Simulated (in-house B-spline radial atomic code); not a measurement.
**Fm V (Fm4+): [Xe] 4f14 5d10 5f11 6s1 6p6 (with a hole in an inner shell)**

Computed with a B-spline radial code for spherical atoms: Dirac-Hartree-Fock, average of configuration, Fermi nucleus of rms radius 5.88517 fm.

Effective charges: Z_r = [3n² - l(l+1)]/(2<r>) from the radius, Z_e = n√(-2ε) from the energy, and Slater's rules. Values are occupation-weighted means over j. An effective charge above Z reflects the relativistic contraction of the inner shells.

```
shell  electrons   ε (eV)  <r> (bohr)     Z_r     Z_e  Slater
   1s          2  -143080     0.01201  124.95  102.55   99.70
   2s          2   -27852     0.04946  121.30   90.49   95.85
   2p          6   -23016     0.04713  106.09   82.26   95.85
   3s          2  -7340.7      0.1293  104.41   69.68   88.75
   3p          6  -5986.1      0.1344   93.01   62.93   88.75
   3d         10    -4703      0.1248   84.16   55.78   78.85
   4s          2    -2041       0.279   86.01   48.99   72.25
   4p          6  -1587.1      0.3011   76.39   43.20   72.25
   4d         10  -1105.3      0.3141   66.86   36.05   60.85
   4f         14  -653.96      0.3046   59.09   27.73   49.45
   5s          2  -521.68      0.5721   65.55   30.96   42.35
   5p          6  -372.35      0.6404   57.00   26.16   42.35
   5d         10  -204.95       0.746   46.25   19.41   28.85
   6s          1  -117.34       1.245   43.39   17.62   13.25
   6p          6  -74.625       1.509   35.12   14.05   13.25
   5f         11  -58.958       1.024   30.76   10.41   18.50
```

The least bound orbital is 5f7/2 at -58 eV, while the most diffuse is 6p3/2 (<r> = 1.584 bohr against 1.035 bohr): energy order and size order differ. The part-filled 6s shell lies below the filled 6p shell in orbital energy.

Spin-orbit splittings of the orbital energies (j = l + 1/2 above j = l - 1/2 when positive): 2p 5852 eV, 3p 1390 eV, 3d 265.2 eV, 4p 381.6 eV, 4d 68.14 eV, 4f 18.69 eV, 5p 97.95 eV, 5d 14.98 eV, 6p 17.84 eV, 5f 2.23 eV.

For the 1s electron the small component carries 15.5 % of the norm, the zero-frequency Breit interaction raises the level by 687.6 eV, self-energy by 496.5 eV, and vacuum polarisation lowers it by 141.1 eV.

Cost: the run behind this took 1.9 s on one thread (processor not recorded).
